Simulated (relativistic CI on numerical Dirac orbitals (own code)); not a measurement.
Electric-dipole lines of Db LXXXIX

Calculated at this level of theory: Dirac-Coulomb-Breit CI, orbitals from a KLI potential per configuration, model QED, unscaled Slater integrals (own radial code, finite nucleus).

CI space (outside the closed core [Ne]): 3s2 3p5, 3s2 3p4 3d, 3s 3p6, 3s 3p5 3d, 3s 3p4 3d2, 3p6 3d, 3s2 3p4 4s, 3s2 3p3 3d 4p, 3s2 3p4 4p, 3s 3p4 3d 4s, 3p6 4s, 3s2 3p4 4d, 3s2 3p3 3d 4s, 3s2 3p2 3d2 4s, 3s 3p3 3d2 4s, 3s2 3p2 3d 4s2, 3s2 3p2 3d 4s 4p, 3s2 3p2 3d 4s 4d. Double excitations out of closed p, d and f shells are left out; levels of such configurations are missing from the list, as are those of other unlisted configurations, and high levels can miss mixing partners.

| λ vac (Å) | Lower | Upper | A (s⁻¹) | log gf | S velocity/length |
| --- | --- | --- | --- | --- | --- |
| 2.4012 | 3s2 3p4 3d 2F_7/2 [4] | 3s2 3p3 3d 4s 2F°_5/2 [170] | 1.69e+14 | -0.06 | 0.98 |
| 2.4013 | 3s2 3p4 3d 4D_5/2 [3] | 3s2 3p3 3d 4s 2D°_3/2 [169] | 2.00e+14 | -0.16 | 0.98 |
| 2.4029 | 3s2 3p4 3d 2D_3/2 [2] | 3s2 3p3 3d 4s 4D°_3/2 [165] | 1.78e+14 | -0.21 | 0.98 |
| 2.4036 | 3s2 3p4 3d 2F_7/2 [4] | 3s2 3p3 3d 4s 2F°_7/2 [168] | 1.32e+14 | -0.04 | 0.98 |
| 2.4053 | 3s2 3p5 2P°_3/2 [1] | 3s2 3p4 4s 2P_3/2 [135] | 3.13e+14 | 0.04 | 0.96 |
| 4.9121 | 3s 3p5 3d 2F°_5/2 [32] | 3s 3p4 3d2 2D_3/2 [163] | 1.52e+14 | 0.34 | 0.89 |
| 4.9438 | 3s2 3p5 2P°_3/2 [1] | 3s2 3p4 3d 2P_1/2 [21] | 1.92e+14 | 0.15 | 0.96 |
| 4.9800 | 3s 3p5 3d 2F°_5/2 [32] | 3s 3p4 3d2 2F_5/2 [159] | 1.00e+14 | 0.35 | 0.92 |
| 4.9803 | 3s 3p5 3d 2F°_7/2 [24] | 3s 3p4 3d2 2F_7/2 [154] | 9.20e+13 | 0.44 | 0.91 |
| 4.9891 | 3s2 3p5 2P°_3/2 [1] | 3s2 3p4 3d 2D_3/2 [20] | 7.90e+13 | 0.07 | 0.92 |
| 5.0029 | 3s2 3p5 2P°_3/2 [1] | 3s2 3p4 3d 2D_5/2 [19] | 7.58e+13 | 0.23 | 0.96 |
| 5.0205 | 3s2 3p4 3d 2D_3/2 [2] | 3s 3p5 3d 2P°_1/2 [31] | 7.27e+13 | -0.26 | 1.02 |
| 5.0208 | 3s2 3p4 3d 2F_7/2 [7] | 3s 3p5 3d 2F°_7/2 [53] | 2.60e+13 | -0.10 | 1.04 |
| 5.0253 | 3s2 3p4 3d 4F_9/2 [8] | 3s 3p5 3d 2F°_7/2 [53] | 8.36e+13 | 0.40 | 0.99 |
| 5.0275 | 3s2 3p4 3d 4D_5/2 [3] | 3s 3p5 3d 2D°_3/2 [34] | 7.23e+13 | 0.04 | 1.01 |
| 5.0432 | 3s2 3p4 3d 2F_7/2 [4] | 3s 3p5 3d 2F°_5/2 [32] | 1.01e+14 | 0.36 | 0.99 |
| 5.0806 | 3s2 3p4 3d 2D_5/2 [12] | 3s 3p5 3d 2P°_3/2 [58] | 9.65e+13 | 0.17 | 1.02 |
| 5.0918 | 3s2 3p4 3d 2D_5/2 [10] | 3s 3p5 3d 2D°_5/2 [54] | 8.50e+13 | 0.30 | 1.05 |
| 5.0938 | 3s2 3p4 3d 2G_7/2 [18] | 3s 3p5 3d 2F°_5/2 [130] | 9.10e+13 | 0.33 | 0.99 |
| 5.0959 | 3s2 3p4 3d 2G_9/2 [28] | 3s 3p5 3d 2F°_7/2 [146] | 8.62e+13 | 0.43 | 0.99 |
| 5.1007 | 3s2 3p4 3d 2D_5/2 [19] | 3s 3p5 3d 2P°_3/2 [133] | 9.86e+13 | 0.19 | 1.01 |
| 5.1028 | 3s2 3p4 3d 2D_3/2 [6] | 3s 3p5 3d 2D°_3/2 [34] | 6.33e+13 | 0.00 | 1.05 |
| 5.1151 | 3s2 3p4 3d 2F_7/2 [7] | 3s 3p5 3d 4D°_7/2 [45] | 2.73e+13 | -0.07 | 1.03 |
| 5.1161 | 3s2 3p4 3d 2D_3/2 [6] | 3s 3p5 3d 2F°_5/2 [32] | 3.62e+13 | -0.07 | 1.07 |
| 5.1278 | 3s2 3p4 3d 2F_7/2 [7] | 3s 3p5 3d 2D°_5/2 [44] | 5.45e+13 | 0.11 | 1.01 |
| 5.1529 | 3s2 3p4 3d 4D_5/2 [3] | 3s 3p5 3d 4D°_5/2 [25] | 4.56e+13 | 0.04 | 1.04 |
| 5.1559 | 3s2 3p4 3d 2F_7/2 [4] | 3s 3p5 3d 2F°_7/2 [24] | 5.50e+13 | 0.24 | 1.05 |
| 5.1873 | 3s2 3p4 3d 4F_9/2 [8] | 3s 3p5 3d 4F°_9/2 [42] | 5.17e+13 | 0.32 | 1.06 |
| 14.840 | 3s2 3p5 2P°_3/2 [1] | 3s2 3p4 3d 2D_5/2 [12] | 5.01e+12 | 0.00 | 0.90 |
| 14.964 | 3s2 3p5 2P°_3/2 [1] | 3s2 3p4 3d 2P_3/2 [11] | 3.74e+12 | -0.30 | 0.78 |

Terms are leading LS components. Brackets give the number of a level in order of energy, since labels repeat. The list gives strong lines, with weight on those to low levels, among the lowest 200 of 2246 levels, so that lines to higher ones, which can be the strongest, are missing. Levels whose partners in the same complex of configurations lie outside the list can be far off, and so can their lines. Rates are taken at the computed energies, electric ones in the length gauge. A velocity-to-length ratio far from 1 marks an uncertain rate.

At this charge energies of transitions that change n are usually good to better than 1 %, and those within a shell (Δn = 0) to a few per cent.

LS names give the leading component of a level, which can be under half, so a name can repeat, a term be missing and a line seem to break the LS rules.

The run behind this took 1.2 s of wall time on one thread of Arm Neoverse V2. The host was shared, so the time is rough.
